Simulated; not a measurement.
Charge is removed step by step from the 6p (averaged over the sub-levels emptied) level of Ds, starting from [Rn] 5f14 6d9 7s1. Method: Dirac Kohn-Sham, PBEsol, spin-unpolarised, spherical densities, finite nucleus; open shells are shared between the two j in proportion to 2j + 1; Fermi nuclear charge, rms radius 6.05 fm (estimated from 0.836 A^(1/3) + 0.57 fm); computed with a radial shooting solver on a logarithmic mesh with Libxc functionals.

removed (e)	E - E(0) (eV)	eigenvalue (eV)	E minus straight line (eV)
0	0.000	-57.548	0.000
0.1	5.809	-58.645	-0.525
0.2	11.730	-59.766	-0.939
0.3	17.763	-60.909	-1.239
0.4	23.912	-62.075	-1.424
0.5	30.179	-63.260	-1.492
0.6	36.565	-64.465	-1.440
0.7	43.073	-65.688	-1.266
0.8	49.703	-66.929	-0.970
0.9	56.459	-68.187	-0.548
1	63.341	-69.461	0.000

Removing the whole electron costs 63.341 eV by Delta-SCF, against 57.548 eV from minus the eigenvalue at the starting occupation. Slater's transition state (half an electron removed) gives 63.260 eV. Integrating minus the eigenvalue over the occupation (Janak's theorem) gives 63.341 eV. The mean slope of the eigenvalue, de/dn, is 11.9 eV per electron.

Time and hardware: 11 timed runs behind this took 0.22 to 0.24 s of wall time each (median 0.23 s), on one thread (processor not recorded).
